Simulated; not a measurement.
Molecular dynamics of LiMo16

input.yaml

```yaml
crystal:
  lattice:
    - [6.3, 0.0, 0.0]
    - [0.0, 6.3, 0.0]
    - [0.0, 0.0, 6.3]
  atoms:
    - { symbol: Mo, position: [0.00560674, -0.06346507, 0.00031308] }
    - { symbol: Mo, position: [0.50641414, 0.00150271, 0.00033314] }
    - { symbol: Mo, position: [0.00557999, 0.56273267, 0.00034575] }
    - { symbol: Mo, position: [0.00677964, 0.00150997, 0.50032285] }
    - { symbol: Mo, position: [0.26597751, 0.24931657, 0.25943474] }
    - { symbol: Mo, position: [0.50628382, 0.49721032, 0.00031956] }
    - { symbol: Mo, position: [0.50692781, -0.00098784, 0.50035697] }
    - { symbol: Mo, position: [0.74890998, 0.24943866, 0.25835483] }
    - { symbol: Mo, position: [0.00670314, 0.49734683, 0.500317] }
    - { symbol: Mo, position: [0.26832872, 0.74948624, 0.26201815] }
    - { symbol: Mo, position: [0.26607055, 0.24934484, 0.74117452] }
    - { symbol: Mo, position: [0.50675343, 0.49970812, 0.50034571] }
    - { symbol: Mo, position: [0.74433721, 0.74932263, 0.26255056] }
    - { symbol: Mo, position: [0.7491291, 0.24946156, 0.74256061] }
    - { symbol: Mo, position: [0.26837331, 0.74944364, 0.73863421] }
    - { symbol: Mo, position: [0.74435556, 0.74934319, 0.73819036] }
    - { symbol: Li, position: [0.01035064, 0.24977785, 0.00051096] }
basis:
  ecutwfc: 420.0
kpoints:
  mp_grid: { grid: [3, 3, 3] }
hamiltonian:
  xc: pbesol
scf:
  occupations: { method: fermi_dirac, width: 0.15 }
  lower_state_search: "off"
md:
  timestep: 1
  n_steps: 210
  ensemble: nvt_langevin
  temperature: 1200.0
  initial_velocities: maxwell_boltzmann
  seed: 662408
  friction: 0.05
```

Run as:

```bash
$ dft run input.yaml --threads 4 --pin off --max-ram 10240MiB --backend cpu --events-out ev --progress --plain --runs-dir out
```

It starts from a relaxed structure.

Output, in part (step lines):

```
md step     0: t =     0.00 fs  T =  1129.4 K  F+E_penalty+E_count = -78557.33108864 eV  E_kin = 2.481792 eV  (7 SCF iters)
md step     1: t =     1.00 fs  T =  1137.7 K  F+E_penalty+E_count = -78557.32825797 eV  E_kin = 2.500022 eV  (6 SCF iters)
md step     2: t =     2.00 fs  T =   924.3 K  F+E_penalty+E_count = -78557.31886542 eV  E_kin = 2.030994 eV  (6 SCF iters)
md step     3: t =     3.00 fs  T =   915.7 K  F+E_penalty+E_count = -78557.30267558 eV  E_kin = 2.012177 eV  (6 SCF iters)
md step     4: t =     4.00 fs  T =   977.1 K  F+E_penalty+E_count = -78557.27776249 eV  E_kin = 2.147138 eV  (6 SCF iters)
md step     5: t =     5.00 fs  T =   892.0 K  F+E_penalty+E_count = -78557.24412832 eV  E_kin = 1.960084 eV  (5 SCF iters)
md step     6: t =     6.00 fs  T =  1026.8 K  F+E_penalty+E_count = -78557.20243607 eV  E_kin = 2.256231 eV  (5 SCF iters)
md step     7: t =     7.00 fs  T =  1007.3 K  F+E_penalty+E_count = -78557.15424831 eV  E_kin = 2.213522 eV  (5 SCF iters)
[... lines left out ...]
md step   209: t =   209.00 fs  T =  1088.4 K  F+E_penalty+E_count = -78555.89403178 eV  E_kin = 2.391577 eV  (5 SCF iters)
md step   210: t =   210.00 fs  T =  1227.7 K  F+E_penalty+E_count = -78555.90284237 eV  E_kin = 2.697696 eV  (6 SCF iters)
```

The steps, from the saved trajectory:

```csv
time (fs),T (K),potential energy less start (eV)
0,1129,0.000
7,1007,0.177
14,1038,0.578
21,1004,1.133
28,1147,1.428
35,1146,1.718
42,1223,2.190
49,1684,2.304
56,1443,2.453
63,1401,2.439
70,1402,2.413
77,951,2.593
84,1008,2.765
91,1131,2.812
98,1154,2.919
105,1247,2.871
112,1195,2.725
119,1331,2.590
126,1501,2.817
133,1061,3.036
140,1101,3.137
147,1308,2.845
154,1095,2.365
161,1012,2.195
168,1223,2.040
175,790,1.835
182,999,1.697
189,1188,1.663
196,1357,1.579
203,1083,1.493
210,1228,1.428
```

All steps were run. A run of 0.21 ps of so small a system gives no equilibrium averages. Limits of this set-up: coarse k mesh, a small cell, in which the defect meets its images.

Mean squared displacements from the first frame to the last, about the centre of mass: Mo 0.04 Å², Li 0.82 Å².

Last frame:

```xyz
17
Lattice="6.3000 0.0000 0.0000 0.0000 6.3000 0.0000 0.0000 0.0000 6.3000" Properties=species:S:1:pos:R:3
Mo 0.078 -0.081 0.073
Mo 3.207 -0.024 0.015
Mo 0.417 3.496 0.116
Mo 0.066 0.008 3.172
Mo 1.513 1.598 1.648
Mo 3.300 2.990 0.011
Mo 3.202 -0.094 3.217
Mo 4.388 1.508 1.836
Mo 0.090 3.123 3.263
Mo 1.732 4.778 1.646
Mo 1.626 1.442 4.897
Mo 3.210 3.090 3.330
Mo 4.709 4.497 1.742
Mo 4.760 1.412 4.730
Mo 1.697 4.614 4.676
Mo 4.885 4.720 4.837
Li -0.655 1.960 0.387
```

Run time: 20 min on 4 threads of Intel(R) Xeon(R) Platinum 8488C (Sapphire Rapids), on a shared host, peak memory 1.4 GiB.
